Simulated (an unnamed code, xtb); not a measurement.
## Ranking isomers of C7H9S+

3 gas-phase structures of C7H9S+, from a drawn sample of its isomers (lower ones may exist). Each was relaxed with GFN2-xTB:

A. `CCc1cccc[s+]1`, a singlet
B. `CSC1=CC=C[CH+]C1`, a singlet
C. `CCc1cc[s+]cc1`, a singlet

Estimate their order in r2SCAN-D4/def2-SVP energy at these geometries, lowest first.

Calculated order at r2SCAN-D4/def2-SVP: A (0.0), C (2.7), B (41.6) kJ/mol. Less than 1 kcal/mol parts A and C, so the order within that pair means little.

Energies above the lowest of each column, in kJ/mol; the last columns are at PBE-D3(BJ)/def2-SVP geometries:

| structure | GFN2-xTB | HF/STO-3G | r2SCAN-D4/def2-SVP | PBE-D3(BJ)/def2-SVP | CCSD(T)/def2-SVP + ΔMP2/def2-TZVPP |
| --- | --- | --- | --- | --- | --- |
| A | 1.5 | 2.9 | 0.0 | 0.0 | 0.0 |
| C | 0.0 | 0.0 | 2.7 | 3.0 | 1.4 |
| B | 31.8 | 75.4 | 41.6 | 39.1 | 63.9 |

CCSD(T)/def2-SVP + ΔMP2/def2-TZVPP has A and C within 1 kcal/mol of each other at the bottom, and every level picks one of them. Flexible structures stand in one conformer each, not always the lowest. ΔMP2 is the change of the MP2 energy from the smaller to the larger basis.

Programs: unnamed code, xtb 6.7.1.

Wall time of the runs with 17 atoms in the input: unnamed code (15 runs), 0.26 to 61 s each. They ran on 4 threads of Arm Neoverse V1. The times give a sense of scale. The hosts were shared, so the times are rough. The unnamed code was a development build.
